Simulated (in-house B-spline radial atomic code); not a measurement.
LC-wPBE excitations of neutral copernicium

Method: LC-wPBE. Computed with a B-spline radial code for spherical atoms: linear response of the closed shell [Rn] 5f14 6d10 7s2 with the functional's adiabatic kernel; scalar-relativistic (spin-free one-electron X2C), finite nucleus, no spin-orbit coupling, no double excitations, S, P, D and F terms only; shells from n = 5 respond. Only terms of natural parity with L up to 3 were computed.

Spin-orbit coupling is strong here, so these LS terms don't match observed levels.

Command:
```bash
python run_td.py task.json out
```
Settings (radii: box in bohr, nucleus in fm):
```
Z                        112
electrons                112
configuration            [Rn] 5f14 6d10 7s2
hamiltonian              x2c
method                   lc_wpbe
box_radius               75
rms_radius               6.07159
intervals                75
```

Run time, properties included: 12 s on 1 thread of Arm Neoverse N1, with other jobs on the host.

The lowest states, in the order of their Tamm-Dancoff energies; the method's threshold (minus the highest occupied level) is 12.152 eV. Labels give the largest channel, * marks a mixed state, and oscillator strengths are full-response dipole values. Semilocal kernels can invert the small singlet-triplet splittings of Rydberg terms. Energies in eV:

```json
{"state": "6d → 7p 3P*", "full response": "?", "Tamm-Dancoff": "?", "oscillator strength": "-"}
{"state": "6d → 7p 3F", "full response": "6.877", "Tamm-Dancoff": "6.952", "oscillator strength": "-"}
{"state": "6d → 7p 1F", "full response": "7.264", "Tamm-Dancoff": "7.274", "oscillator strength": "-"}
{"state": "6d → 7p 1P*", "full response": "7.534", "Tamm-Dancoff": "7.569", "oscillator strength": "0.0422"}
{"state": "7s → 7p 3P*", "full response": "7.732", "Tamm-Dancoff": "7.775", "oscillator strength": "-"}
{"state": "7s → 7p 1P*", "full response": "8.951", "Tamm-Dancoff": "9.106", "oscillator strength": "1.55"}
{"state": "6d → 8s 3D", "full response": "9.363", "Tamm-Dancoff": "9.366", "oscillator strength": "-"}
{"state": "6d → 8s 1D", "full response": "9.431", "Tamm-Dancoff": "9.435", "oscillator strength": "-"}
{"state": "7s → 8s 3S", "full response": "9.734", "Tamm-Dancoff": "9.737", "oscillator strength": "-"}
{"state": "7s → 8s 1S", "full response": "9.928", "Tamm-Dancoff": "9.939", "oscillator strength": "-"}
{"state": "6d → 8p 3P", "full response": "10.387", "Tamm-Dancoff": "10.397", "oscillator strength": "-"}
{"state": "6d → 8p 3F", "full response": "10.426", "Tamm-Dancoff": "10.432", "oscillator strength": "-"}
{"state": "6d → 8p 1F", "full response": "10.464", "Tamm-Dancoff": "10.465", "oscillator strength": "-"}
{"state": "6d → 8p 1P", "full response": "10.532", "Tamm-Dancoff": "10.547", "oscillator strength": "0.0781"}
{"state": "6d → 7d 3S", "full response": "10.604", "Tamm-Dancoff": "10.606", "oscillator strength": "-"}
{"state": "6d → 7d 3D", "full response": "10.658", "Tamm-Dancoff": "10.658", "oscillator strength": "-"}
{"state": "6d → 7d 1D", "full response": "10.676", "Tamm-Dancoff": "10.677", "oscillator strength": "-"}
{"state": "6d → 7d 1S", "full response": "10.721", "Tamm-Dancoff": "10.733", "oscillator strength": "-"}
{"state": "7s → 8p 3P", "full response": "?", "Tamm-Dancoff": "?", "oscillator strength": "-"}
{"state": "6d → 9s 3D", "full response": "10.854", "Tamm-Dancoff": "10.855", "oscillator strength": "-"}
{"state": "6d → 9s 1D", "full response": "10.873", "Tamm-Dancoff": "10.874", "oscillator strength": "-"}
{"state": "7s → 8p 1P", "full response": "10.932", "Tamm-Dancoff": "10.955", "oscillator strength": "0.118"}
```

Task: Where does 7s → 8p 3P lie?

Result: At 10.796 eV in full response, 10.803 eV in Tamm-Dancoff.

Task: Where does 6d → 7p 3P lie?

Result: At 6.345 eV in full response, 6.585 eV in Tamm-Dancoff.

Task: How large is the singlet-triplet splitting of 6d → 7p (F terms) in Tamm-Dancoff?

Result: 0.322 eV, from the unrounded values.

Task: What polarisabilities and dispersion coefficient does the method give?

Result: Dipole 29.64 bohr³, quadrupole 155.5 bohr⁵, C6 349.9 hartree·bohr⁶ for two such species. Recommended dipole value: 28 ± 2 bohr³ (Schwerdtfeger and Nagle, table of static dipole polarizabilities (2023 update)), which includes relativity and correlation.
